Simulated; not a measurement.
The numbers are results of r2SCAN-D4/def2-SVP run with an electronic-structure code, not measurements. The molecule is Ni(OH)2, relaxed as a closed-shell singlet. Two-coordinate Ni(II) (d8) normally has a triplet ground state, which this run did not try, so the energy and geometry below are those of the singlet only. No frequencies were computed at this level; a stability line speaks of the orbitals, not of the geometry.

Input:
```yaml
crystal:
  periodic: [false, false, false]
  atoms:
    - { symbol: Ni, position_ang: [-0.133338, 0.103699, -0.288515] }
    - { symbol: O, position_ang: [-1.55976, -0.82403, 0.053916] }
    - { symbol: H, position_ang: [-1.873298, -1.717928, -0.08718] }
    - { symbol: O, position_ang: [1.294458, 1.029492, -0.631062] }
    - { symbol: H, position_ang: [1.610481, 1.922337, -0.489937] }
basis:
  gaussian: { orbitals: def2-svp }
hamiltonian:
  xc: r2scan
  dispersion: d4
relax:
  max_steps: 150
```

Output:

```
[...]
Functional definition: r2SCAN
794 factors; their error is unknown
mean field evaluation 1: about -45147.1715 eV, gradient 7.6e1 eV
mean field evaluation 2: about -45075.3987 eV, gradient 2.0e2 eV
mean field evaluation 4: about -45156.4813 eV, gradient 3.1e1 eV
mean field evaluation 8: about -45157.1397 eV, gradient 1.5e1 eV
mean field evaluation 16: about -45158.0616 eV, gradient 1.9e-1 eV
mean field evaluation 32: about -45157.7605 eV, gradient 8.5e0 eV
mean field evaluation 64: about -45158.0345 eV, gradient 2.9e0 eV
mean field -45158.06173537 eV, -1659.5281595413 hartree, gradient 1.7e-5 eV, S^2 0.000000; 8 other end points of the search recorded, 0 dependent functions left out
reference -45158.06175289 eV, -1659.5281601852 hartree; 23, 23 occupied and 46, 46 virtual orbitals, 794 factors
relax step   1: F+E_penalty+E_count = -45158.07456528 eV  Δ(F+E_penalty+E_count) = +0.000e0 eV  max|allowed force component| = 1.231e0 eV/Å  Δτ_max = 0.0000 Å  (292 SCF iters, accepted)
these checks for a lower state are left out or cut short: starts, cluster_reference, orbital_swaps, neighbouring_geometries, increment
794 factors; their error is unknown
mean field -45158.12988018 eV, -1659.5306638166 hartree, gradient 2.1e-5 eV, S^2 0.000000; 0 other end points of the search recorded, 0 dependent functions left out
reference -45158.12989773 eV, -1659.5306644617 hartree; 23, 23 occupied and 46, 46 virtual orbitals, 794 factors
relax step   2: F+E_penalty+E_count = -45158.14278589 eV  Δ(F+E_penalty+E_count) = -6.822e-2 eV  max|allowed force component| = 6.372e-1 eV/Å  Δτ_max = 0.0371 Å  (39 SCF iters, accepted)
these checks for a lower state are left out or cut short: starts, cluster_reference, orbital_swaps, neighbouring_geometries, increment
794 factors; their error is unknown
mean field -45158.03371261 eV, -1659.5271297239 hartree, gradient 1.3e-5 eV, S^2 0.000000; 0 other end points of the search recorded, 0 dependent functions left out
reference -45158.03373018 eV, -1659.5271303694 hartree; 23, 23 occupied and 46, 46 virtual orbitals, 794 factors
relax step   3: F+E_penalty+E_count = -45158.04678951 eV  Δ(F+E_penalty+E_count) = +9.600e-2 eV  max|allowed force component| = 2.165e0 eV/Å  Δτ_max = 0.1944 Å  (48 SCF iters, rejected (line search))
these checks for a lower state are left out or cut short: starts, cluster_reference, orbital_swaps, neighbouring_geometries, increment
794 factors; their error is unknown
mean field evaluation 96: about -45158.2114 eV, gradient 2.4e-5 eV
mean field -45158.21140601 eV, -1659.5336598359 hartree, gradient 2.4e-5 eV, S^2 0.000000; 0 other end points of the search recorded, 0 dependent functions left out
reference -45158.21142361 eV, -1659.5336604826 hartree; 23, 23 occupied and 46, 46 virtual orbitals, 794 factors
relax step   4: F+E_penalty+E_count = -45158.22441659 eV  Δ(F+E_penalty+E_count) = -8.163e-2 eV  max|allowed force component| = 6.317e-1 eV/Å  Δτ_max = 0.0947 Å  (38 SCF iters, accepted)
these checks for a lower state are left out or cut short: starts, cluster_reference, orbital_swaps, neighbouring_geometries, increment
794 factors; their error is unknown
mean field -45158.23424630 eV, -1659.5344992008 hartree, gradient 1.3e-5 eV, S^2 0.000000; 0 other end points of the search recorded, 0 dependent functions left out
reference -45158.23426394 eV, -1659.5344998493 hartree; 23, 23 occupied and 46, 46 virtual orbitals, 794 factors
relax step   5: F+E_penalty+E_count = -45158.24726128 eV  Δ(F+E_penalty+E_count) = -2.284e-2 eV  max|allowed force component| = 3.947e-1 eV/Å  Δτ_max = 0.0300 Å  (39 SCF iters, accepted)
these checks for a lower state are left out or cut short: starts, cluster_reference, orbital_swaps, neighbouring_geometries, increment
794 factors; their error is unknown
mean field -45158.25776901 eV, -1659.5353636448 hartree, gradient 1.4e-5 eV, S^2 0.000000; 0 other end points of the search recorded, 0 dependent functions left out
reference -45158.25778675 eV, -1659.5353642967 hartree; 23, 23 occupied and 46, 46 virtual orbitals, 794 factors
relax step   6: F+E_penalty+E_count = -45158.27080037 eV  Δ(F+E_penalty+E_count) = -2.354e-2 eV  max|allowed force component| = 1.058e-1 eV/Å  Δτ_max = 0.0734 Å  (38 SCF iters, accepted)
these checks for a lower state are left out or cut short: starts, cluster_reference, orbital_swaps, neighbouring_geometries, increment
794 factors; their error is unknown
mean field -45158.25130900 eV, -1659.5351262436 hartree, gradient 2.5e-5 eV, S^2 0.000000; 0 other end points of the search recorded, 0 dependent functions left out
reference -45158.25132675 eV, -1659.5351268960 hartree; 23, 23 occupied and 46, 46 virtual orbitals, 794 factors
relax step   7: F+E_penalty+E_count = -45158.26434885 eV  Δ(F+E_penalty+E_count) = +6.452e-3 eV  max|allowed force component| = 1.905e-1 eV/Å  Δτ_max = 0.0330 Å  (37 SCF iters, rejected (line search))
these checks for a lower state are left out or cut short: starts, cluster_reference, orbital_swaps, neighbouring_geometries, increment
794 factors; their error is unknown
mean field -45158.25911715 eV, -1659.5354131879 hartree, gradient 1.4e-5 eV, S^2 0.000000; 0 other end points of the search recorded, 0 dependent functions left out
reference -45158.25913491 eV, -1659.5354138405 hartree; 23, 23 occupied and 46, 46 virtual orbitals, 794 factors
relax step   8: F+E_penalty+E_count = -45158.27215362 eV  Δ(F+E_penalty+E_count) = -1.353e-3 eV  max|allowed force component| = 6.435e-2 eV/Å  Δτ_max = 0.0165 Å  (38 SCF iters, accepted)
these checks for a lower state are left out or cut short: starts, cluster_reference, orbital_swaps, neighbouring_geometries, increment
794 factors; their error is unknown
mean field evaluation 128: about -45158.3018 eV, gradient 8.4e-1 eV
mean field -45158.26991905 eV, -1659.5358101503 hartree, gradient 1.4e-5 eV, S^2 0.000000; 0 other end points of the search recorded, 0 dependent functions left out
reference -45158.26993688 eV, -1659.5358108056 hartree; 23, 23 occupied and 46, 46 virtual orbitals, 794 factors
relax step   9: F+E_penalty+E_count = -45158.28297632 eV  Δ(F+E_penalty+E_count) = -1.082e-2 eV  max|allowed force component| = 9.751e-2 eV/Å  Δτ_max = 0.0981 Å  (45 SCF iters, accepted)
these checks for a lower state are left out or cut short: starts, cluster_reference, orbital_swaps, neighbouring_geometries, increment
794 factors; their error is unknown
mean field -45158.29921337 eV, -1659.5368866967 hartree, gradient 2.5e-5 eV, S^2 0.000000; 0 other end points of the search recorded, 0 dependent functions left out
reference -45158.29923119 eV, -1659.5368873516 hartree; 23, 23 occupied and 46, 46 virtual orbitals, 794 factors
relax step  10: F+E_penalty+E_count = -45158.31229823 eV  Δ(F+E_penalty+E_count) = -2.932e-2 eV  max|allowed force component| = 2.621e-1 eV/Å  Δτ_max = 0.1479 Å  (43 SCF iters, accepted)
these checks for a lower state are left out or cut short: starts, cluster_reference, orbital_swaps, neighbouring_geometries, increment
794 factors; their error is unknown
mean field -45158.32436122 eV, -1659.5378108633 hartree, gradient 9.4e-6 eV, S^2 0.000000; 0 other end points of the search recorded, 0 dependent functions left out
reference -45158.32437893 eV, -1659.5378115140 hartree; 23, 23 occupied and 46, 46 virtual orbitals, 794 factors
relax step  11: F+E_penalty+E_count = -45158.33751115 eV  Δ(F+E_penalty+E_count) = -2.521e-2 eV  max|allowed force component| = 6.824e-1 eV/Å  Δτ_max = 0.1952 Å  (41 SCF iters, accepted)
these checks for a lower state are left out or cut short: starts, cluster_reference, orbital_swaps, neighbouring_geometries, increment
794 factors; their error is unknown
mean field -45158.35768915 eV, -1659.5390356420 hartree, gradient 1.2e-5 eV, S^2 0.000000; 0 other end points of the search recorded, 0 dependent functions left out
reference -45158.35770694 eV, -1659.5390362957 hartree; 23, 23 occupied and 46, 46 virtual orbitals, 794 factors
relax step  12: F+E_penalty+E_count = -45158.37093297 eV  Δ(F+E_penalty+E_count) = -3.342e-2 eV  max|allowed force component| = 4.897e-1 eV/Å  Δτ_max = 0.0714 Å  (45 SCF iters, accepted)
these checks for a lower state are left out or cut short: starts, cluster_reference, orbital_swaps, neighbouring_geometries, increment
794 factors; their error is unknown
mean field evaluation 160: about -45158.4037 eV, gradient 1.4e0 eV
mean field -45158.37503924 eV, -1659.5396732463 hartree, gradient 1.3e-5 eV, S^2 0.000000; 0 other end points of the search recorded, 0 dependent functions left out
reference -45158.37505718 eV, -1659.5396739055 hartree; 23, 23 occupied and 46, 46 virtual orbitals, 794 factors
relax step  13: F+E_penalty+E_count = -45158.38848796 eV  Δ(F+E_penalty+E_count) = -1.755e-2 eV  max|allowed force component| = 4.775e-1 eV/Å  Δτ_max = 0.1459 Å  (42 SCF iters, accepted)
these checks for a lower state are left out or cut short: starts, cluster_reference, orbital_swaps, neighbouring_geometries, increment
794 factors; their error is unknown
mean field -45158.39226649 eV, -1659.5403063359 hartree, gradient 2.3e-5 eV, S^2 0.000000; 0 other end points of the search recorded, 0 dependent functions left out
reference -45158.39228452 eV, -1659.5403069986 hartree; 23, 23 occupied and 46, 46 virtual orbitals, 794 factors
relax step  14: F+E_penalty+E_count = -45158.40575198 eV  Δ(F+E_penalty+E_count) = -1.726e-2 eV  max|allowed force component| = 4.840e-1 eV/Å  Δτ_max = 0.0927 Å  (35 SCF iters, accepted)
these checks for a lower state are left out or cut short: starts, cluster_reference, orbital_swaps, neighbouring_geometries, increment
794 factors; their error is unknown
mean field -45158.39720489 eV, -1659.5404878186 hartree, gradient 1.3e-5 eV, S^2 0.000000; 0 other end points of the search recorded, 0 dependent functions left out
reference -45158.39722292 eV, -1659.5404884814 hartree; 23, 23 occupied and 46, 46 virtual orbitals, 794 factors
relax step  15: F+E_penalty+E_count = -45158.41067408 eV  Δ(F+E_penalty+E_count) = -4.922e-3 eV  max|allowed force component| = 8.462e-2 eV/Å  Δτ_max = 0.0098 Å  (38 SCF iters, accepted)
these checks for a lower state are left out or cut short: starts, cluster_reference, orbital_swaps, neighbouring_geometries, increment
794 factors; their error is unknown
mean field -45158.39740085 eV, -1659.5404950201 hartree, gradient 2.7e-5 eV, S^2 0.000000; 0 other end points of the search recorded, 0 dependent functions left out
reference -45158.39741889 eV, -1659.5404956832 hartree; 23, 23 occupied and 46, 46 virtual orbitals, 794 factors
relax step  16: F+E_penalty+E_count = -45158.41087095 eV  Δ(F+E_penalty+E_count) = -1.969e-4 eV  max|allowed force component| = 1.404e-2 eV/Å  Δτ_max = 0.0025 Å  (35 SCF iters, accepted)
these checks for a lower state are left out or cut short: starts, cluster_reference, orbital_swaps, neighbouring_geometries, increment
794 factors; their error is unknown
mean field evaluation 192: about -45158.3974 eV, gradient 9.4e-4 eV
mean field -45158.39741671 eV, -1659.5404956030 hartree, gradient 1.1e-5 eV, S^2 0.000000; 0 other end points of the search recorded, 0 dependent functions left out
reference -45158.39743476 eV, -1659.5404962661 hartree; 23, 23 occupied and 46, 46 virtual orbitals, 794 factors
relax step  17: F+E_penalty+E_count = -45158.41088772 eV  Δ(F+E_penalty+E_count) = -1.677e-5 eV  max|allowed force component| = 1.095e-2 eV/Å  Δτ_max = 0.0024 Å  (36 SCF iters, accepted)
these checks for a lower state are left out or cut short: starts, cluster_reference, orbital_swaps, neighbouring_geometries, increment
794 factors; their error is unknown
mean field -45158.39742633 eV, -1659.5404959564 hartree, gradient 1.4e-5 eV, S^2 0.000000; 0 other end points of the search recorded, 0 dependent functions left out
reference -45158.39744437 eV, -1659.5404966196 hartree; 23, 23 occupied and 46, 46 virtual orbitals, 794 factors
relax step  18: F+E_penalty+E_count = -45158.41089829 eV  Δ(F+E_penalty+E_count) = -1.057e-5 eV  max|allowed force component| = 3.659e-4 eV/Å  Δτ_max = 0.0013 Å  (28 SCF iters, accepted)
794 factors; their error is unknown
mean field evaluation 224: about -45158.3974 eV, gradient 7.0e-6 eV
mean field -45158.39742633 eV, -1659.5404959564 hartree, gradient 1.5e-5 eV, S^2 0.000000; 4 other end points of the search recorded, 0 dependent functions left out
reference -45158.39744437 eV, -1659.5404966196 hartree; 23, 23 occupied and 46, 46 virtual orbitals, 794 factors
Total energy: -45158.41091634 eV, -1659.5409917050 hartree
Atom 0 at    -0.416838     0.303987    -0.930100 Å, force    -0.000110     0.000077    -0.000249 eV/Å
Atom 1 at    -1.480287    -0.551268     0.084321 Å, force    -0.000366     0.000134     0.000179 eV/Å
Atom 2 at    -1.249250    -1.493764     0.141252 Å, force     0.000365    -0.000009     0.000022 eV/Å
Atom 3 at     1.202120     0.766306    -0.692050 Å, force     0.000356    -0.000113    -0.000221 eV/Å
Atom 4 at     1.282798     1.488309    -0.046201 Å, force    -0.000246    -0.000089     0.000268 eV/Å
Dipole moment:    -0.033660     0.023810    -0.075901 e Å
```

Cost: about 40 core-seconds (a rough figure).
